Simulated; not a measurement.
Saddle point of CH$_{5}$ClFSi (charge -1), closed shell ([CH₅FSi ([F][CH2][SiH3]) + Cl]⁻ → [CH₅ClFSi ([F][SiH3][CH2][Cl])]⁻; bonds formed: F1–Si3, C2–Cl4; bonds broken: F1–C2), PBE0-D4/def2-TZVPD structure:

```tsv
atom	x (Å)	y (Å)	z (Å)
F1	-1.3149	-1.2678	0.3820
C2	-0.7251	0.2803	-0.4017
Si3	0.7486	-0.4007	0.4855
Cl4	0.0498	2.2615	-1.4012
H5	-0.9847	-0.0394	-1.3968
H6	-1.4530	0.8961	0.0988
H7	1.1723	-1.7220	-0.0590
H8	0.5397	-0.4704	1.9596
H9	1.9672	0.4623	0.3329
```

Energies are electronic, without zero-point energy. Barriers and step energies count from the start structure reached by relaxing down the imaginary mode; all methods use the PBE0-D4 structures, on which another method's saddle can fall below an end. Program: an electronic-structure code. Basis: def2-TZVPPD, with def2-QZVPPD for the basis limit. Cores are frozen in the correlated methods. B3LYP uses VWN-RPA correlation. Extrapolation: Hartree–Fock as exp(−7.88 √X), correlation as X^−2.97.

```csv
method,barrier (kcal/mol),step energy (kcal/mol)
SPW92,18.74,-4.47
PBE-D4,16.84,-2.61
BLYP-D4,14.28,-1.21
r2SCAN-D4,18.30,-2.68
B97M-V,?,-3.37
PBE0-D4,22.57,-2.15
B3LYP-D4,?,-1.08
r2SCAN0-D4,23.05,-2.34
BHLYP-D4,24.23,-0.42
CAM-B3LYP-D4,21.93,-1.60
wB97X-V,23.72,-1.85
wB97M-V,22.81,-2.04
B2PLYP,19.76,-2.22
PBE-QIDH,24.50,-3.05
RPA on PBE,?,-3.32
HF,28.50,3.45
MP2,23.13,-4.48
CCSD,24.82,-2.38
CCSD(T),22.35,-3.13
```

(1) Fill in the withheld barriers. (To be estimated.)

The T1 diagnostic stays at or below 0.018.

Answers

(1) Computed: RPA on PBE 19.76; B97M-V 20.03; B3LYP-D4 19.17 kcal/mol. Each is the energy of the saddle less that of the start structure, by the same method.

For comparison, the barrier by CCSD(T) at an estimated basis limit (MP2 extrapolated from triple and quadruple zeta, plus CCSD(T) − MP2 in triple zeta) is 22.59 kcal/mol.

Labels in which every atom is bracketed show which atoms are joined, not bond orders.

For scale, one of the runs: CCSD(T)/def2-TZVPPD, 261 basis functions, launched by `dft run in.yaml --threads 4 --pin off --events-out ev --progress --plain --max-ram 9574MiB`. Hardware: 4 CPU threads of an Intel Xeon, shared host. Wall time 2.9 min; peak host memory 6 GiB.
